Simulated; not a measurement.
Results of a calculation; reference values are marked as such.
Species: Hf I. Configuration: [Xe] 4f14 5d2 6s2 (the NIST ground configuration).

Code: a radial shooting solver on a logarithmic mesh with Libxc functionals. Model: Dirac Kohn-Sham, XLYP, spin-unpolarised, spherical densities, finite nucleus; open shells fill j = l - 1/2 first; Fermi nuclear charge, rms radius 5.347 fm.

Energy parts (eV):
part                       energy
total                  -410822.95
kinetic                 459389.80
electron-nucleus      -1022950.25
Hartree                 161214.18
exchange-correlation     -8476.69

Orbitals (lengths in bohr, moments of r in powers of bohr; <r^-3> diverges for s and p1/2; r(max) is where P^2 peaks):
orbital  occ.  eigenvalue (eV)   r(max)  <r^-3>  small-component weight
1s1/2       2        -65189.02  0.01190       -                7.33e-02
2s1/2       2        -11141.65  0.06826       -                1.65e-02
2p1/2       2        -10643.53  0.05091       -                1.66e-02
2p3/2       4        -9451.219  0.05753   14850                1.51e-02
3s1/2       2        -2537.989   0.1924       -                5.41e-03
3p1/2       2        -2316.628   0.1804       -                5.35e-03
3p3/2       4        -2061.134   0.1940    3320                4.92e-03
3d3/2       4        -1685.546   0.1523   571.4                4.80e-03
3d5/2       6        -1629.818   0.1561   490.6                4.68e-03
4s1/2       2        -510.7043   0.4378       -                1.77e-03
4p1/2       2        -419.9414   0.4382       -                1.68e-03
4p3/2       4        -361.4378   0.4672   760.2                1.51e-03
4d3/2       4        -212.0838   0.4658   113.5                1.32e-03
4d5/2       6        -201.3707   0.4751   95.47                1.27e-03
5s1/2       2         -66.3786    1.016       -                3.71e-04
5p1/2       2         -40.7092    1.099       -                2.97e-04
5p3/2       4         -32.9475    1.187   98.42                2.52e-04
4f5/2       6         -17.2398   0.4517   15.99                8.44e-04
4f7/2       8         -15.4959   0.4569   15.21                8.23e-04
6s1/2       2          -4.9197    2.888       -                3.92e-05
5d3/2       2          -2.7098    1.672   4.917                8.56e-05
5d5/2       0          -2.2724    1.738   3.842                7.72e-05
6p1/2       0          -1.5579    3.862       -                1.81e-05
6p3/2       0          -1.2028    4.306   4.368                1.45e-05

The highest occupied level is 5d3/2 at -2.710 eV. Summed over all electrons, <r^2> = 73.06 bohr^2, which gives a Langevin (diamagnetic) susceptibility term of -57.9 x 10^-6 cm^3/mol. For comparison, the ionisation energy in NIST's Atomic Spectra Database is 6.825 eV (measured). In exact Kohn-Sham theory the highest level is minus the ionisation energy, but local and semilocal functionals leave it too shallow, through self-interaction and a potential that decays too fast; potentials with the right tail come closer. The density falls to 0.001 e/bohr^3 at r = 4.98 bohr. The electron density at the nucleus is 1.209e+06 e/bohr^3.

Beside tabulated values, note that spin-unpolarised runs miss the spin-polarisation part of the exchange energy of open shells.

Time and hardware: the calculation behind this needed 0.29 s (wall time) on one thread (processor not recorded).
